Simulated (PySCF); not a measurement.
Gas-phase reaction: GeCl₃ + C₄H₆ (cyclic) ⇌ GeH₂ + 3 Cl + 4 CH

Method: PySCF energies plus ideal-gas RRHO corrections (1 bar). † marks an energy on the PBE0/def2-TZVP geometry and frequencies; other levels use their own. 6-31G* has spherical d functions here. Open shells (unrestricted): GeCl₃ (multiplicity 2), Cl (multiplicity 2, electronic degeneracy 6), CH (multiplicity 2, electronic degeneracy 4); the rest are closed-shell singlets. Spin-orbit splitting is ignored; it lowers the true energy and changes the entropy of Cl, CH. B3LYP is the form with VWN-RPA correlation. Ge: all electrons, no relativistic terms. GeCl₃, GeH₂: computed as isolated molecules; such fragments, hydroxides, amides, oligomers or adducts are transient or little studied in the gas. The harmonic model lacks anharmonicity and excited electronic states, which grow with temperature; levels with a mode under 35 cm⁻¹ are left out. Warning, spin contamination: CH (B3LYP/def2-TZVP†, BLYP/def2-TZVP†, M06-2X/def2-TZVP†, PBE/def2-SVP, PBE0/def2-QZVP†, PBE0/def2-TZVP, r2SCAN/def2-TZVP†, ωB97M-V/def2-TZVP†).

```tsv
level	ΔE electronic, kJ	ΔH°(298 K), kJ	ΔS°(298 K), J/K	ΔG°(2000 K), kJ
B3LYP/6-31G*	3128	3019	856	1260
B3LYP/def2-TZVP†	3101	2993	859	1229
BLYP/def2-TZVP†	3077	2970	859	1206
M06-2X/def2-TZVP†	3253	3146	859	1382
PBE/def2-SVP	3391	3288	855	1537
PBE0/def2-QZVP†	3275	3168	859	1404
PBE0/def2-TZVP	3279	3172	859	1408
r2SCAN/def2-TZVP†	3268	3161	859	1397
ωB97M-V/def2-TZVP†	3213	3105	859	1341
```
ΔH° is lowest at BLYP/def2-TZVP† and highest at PBE/def2-SVP. No reference value is set beside these.
